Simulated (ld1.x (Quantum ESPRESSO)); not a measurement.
## An odd input for ld1.x (Quantum ESPRESSO) 7.5 (neptunium)

Command:

```bash
ld1.x < Np.in > Np.out
```

Input:

```
&input
   title='Np', zed=93., rel=3, dft='BP', iswitch=3,
   config='[Rn] 5f4 6d1 7s2 7p0',
   nld=4, rlderiv=3.00, eminld=-6.0, emaxld=5.0, deld=0.02
 /
 &inputp
   pseudotype=2, tm=.false., lloc=1,
   nlcc=.true., rcore=1.05,
   file_pseudopw='Np.UPF', file_wfcaegen='ae.wfc', file_wfcncgen='nc.wfc', file_beta='beta', file_chi='chi'
 /
4
6S  1  0   2.00   0.00  2.15  2.15  0.0
6D  3  2   1.00   0.00  2.45  2.45  0.0
5F  4  3   4.00   0.00  1.30  1.30  0.0
6P  2  1   6.00   0.00  2.75  2.75  0.0
 &test
   configts(1)='5f4 6s2 6p6 6d1 7s2 7p0'
 /
```

This is an input that runs to its end, with one change: rel changed from 1 to 3. The unchanged file is no sound one. An occupied level of the Bessel-basis test differs from the generator's by 0.02 Ry, so cutoffs and ghosts were not judged. The potential misses its own reference levels by up to 3.9 eV, so it is not fit for use.

Problem. How does the run end?

Solution. The program refuses the input: "ld1_readin: wrong rel".

```
Program LD1 v.7.5

 %%%%%%%%%%%%%%%%%%%%%%%%%%%%%%%%%%%%%%%%%%%%%%%%%%%%%%%%%%%%%%%%%%%%%%%%%%%%%%
     Error in routine ld1_readin (1):
     wrong rel
 %%%%%%%%%%%%%%%%%%%%%%%%%%%%%%%%%%%%%%%%%%%%%%%%%%%%%%%%%%%%%%%%%%%%%%%%%%%%%%

     stopping ...
```
